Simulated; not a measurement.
Correlation energies of `CCCBN` by basis set

Z-matrix (Å, degrees):
```
C
C 1 1.520
H 1 1.092 2 111.5
H 1 1.094 2 110.8 3 119.7
H 1 1.093 2 111.4 3 -120.5
C 2 1.533 1 113.4 3 -59.4
H 2 1.095 1 108.9 3 178.5
H 2 1.096 1 109.4 3 63.4
B 6 1.574 2 115.3 1 69.2
H 6 1.097 2 109.7 1 -165.6
H 6 1.101 2 108.1 1 -51.1
N 9 1.392 6 121.3 2 138.6
H 9 1.202 6 122.1 2 -41.9
H 12 1.007 9 123.1 6 -0.7
H 12 1.005 9 123.2 6 178.6
```

The species carries charge 0 and has multiplicity 1. All single points use the PBE0-D4/def2-TZVP geometry. It is one conformer, not always the lowest. Frozen core, restricted reference. CBS rows extrapolate triple and quadruple zeta; past MP2 they add the triple-zeta difference.

```
     basis     HF (Eh)  MP2 corr.  CCSD corr.       (T)  CCSD(T) total
def2-TZVPP  -198.68611   -0.84879    -0.90255  -0.03452     -199.62318
def2-QZVPP  -198.69581   -0.90335           –         –              –
 CBS(def2)  -198.69715   -0.94377    -0.99753     as TZ     -199.72920
```

Wall times of runs on this molecule (15 atoms): PBE0-D4/def2-TZVPP single point, 2.5 s; MP2/def2-QZVPP single point, 25 s; PBE0-D4/def2-TZVP relaxation, 37 s; CCSD(T)/def2-TZVPP single point, 10 min. They ran on 4 threads of Arm Neoverse V2. The hosts were shared with other jobs. The program was a development build.
